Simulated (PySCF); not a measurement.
## Computed structure and properties of [Lr(NH3)]3+

System: [Lr(NH3)]3+ (singlet); start: template (C3v). Method: PySCF 2.14.0, RKS PBE0, Lr Stuttgart RSC 1997 with ECP60, N def2-SVP, H def2-SVP; non-relativistic Hamiltonian with scalar-relativistic core potentials where named; density fitting; no spin-orbit coupling.

Input of the relaxation:

```python
mol = gto.M(atom='''
Lr    -0.00000    -0.00000    -0.15522
N      0.00000     0.00000     2.31878
H      0.93916     0.00004     2.71678
H     -0.46961     0.81332     2.71678
H     -0.46955    -0.81335     2.71678''',
    basis={'Lr': 'Stuttgart RSC 1997', 'N': 'def2-SVP', 'H': 'def2-SVP'},
    ecp={'Lr': 'Stuttgart RSC 1997'},
    charge=3, spin=0)
mf = dft.RKS(mol, xc='PBE0')
mf.grids.atom_grid = (50, 194)  # f atoms: unpruned, at least (60, 302)
mf = mf.density_fit()  # fitting sets: Lr AutoAux, N def2-universal-JKFIT, H def2-universal-JKFIT
mf.conv_tol = 1e-08; mf.max_cycle = 55
mf.kernel(dm0)  # dm0: converged density of the start geometry
# quasi-Newton relaxation in Cartesian coordinates to a largest gradient under 0.00045 Eh/bohr, steps kept in the point group
```

Run from Python with OMP_NUM_THREADS=2; the lines above give its settings. Where DIIS fails, smearing, a level shift and second-order steps follow.
It took 25 s on 2 threads of Intel(R) Xeon(R) Platinum 8375C CPU @ 2.90GHz (Ice Lake), with other jobs on the host, from the converged density of the start.

Course of the relaxation:

```tsv
step	energy above end (eV)	largest force component within the symmetry (eV/Å)
0	0.1941	2.596
1	0.0663	1.081
2	0.0059	0.591
3	0.0008	0.127
4	0.0000	0.004
```

Relaxed geometry (C3v):

```xyz
5

Lr    0.0000    0.0000   -0.0250
N     0.0000    0.0000    2.2438
H     0.9449    0.0000    2.6984
H    -0.4725    0.8183    2.6984
H    -0.4724   -0.8183    2.6984
```

| contact | Å |
| --- | --- |
| Lr1–N2 (NH3) | 2.269 |

On the finer grid (75, 302):

The HOMO is -28.53 eV, the LUMO is -21.25 eV and the dipole about the centre of mass is 5.46 D. The set of Mulliken populations of Lr1 outside the core potential is s 4.20, p 12.06, d 10.28, f 14.03. The D3(BJ) dispersion energy (not in the energies) is -0.071 eV.

| atom | Mulliken (e) | Löwdin (e) | spin (e) |
| --- | --- | --- | --- |
| Lr1 | 2.43 | 2.24 | 0.00 |
| N2 | -0.39 | 0.09 | 0.00 |
| H3 | 0.32 | 0.22 | 0.00 |
| H4 | 0.32 | 0.22 | 0.00 |
| H5 | 0.32 | 0.22 | 0.00 |

A rough frequency check found all modes real, so this is a minimum.

Taking off one NH3 (charge 0, singlet; the rest: singlet) in vacuum, both parts rigid, costs 6.43 eV; the small basis without counterpoise inflates it. Parting with an electron moved from the ligand to the metal can be far cheaper, even downhill.

Rigid scan of NH3 along the line from its metal:

distance to N2 (Å), energy (eV) and a bar:
```
     1.97      0.742 ##############################
     2.07      0.283 ###########
     2.17      0.061 ##
     2.27      0.000 
     2.37      0.046 ##
     2.47      0.162 #######
     2.67      0.509 #####################
```

One start shape was tried, so this needn't be the lowest isomer.

No other spin state of this charge was computed.
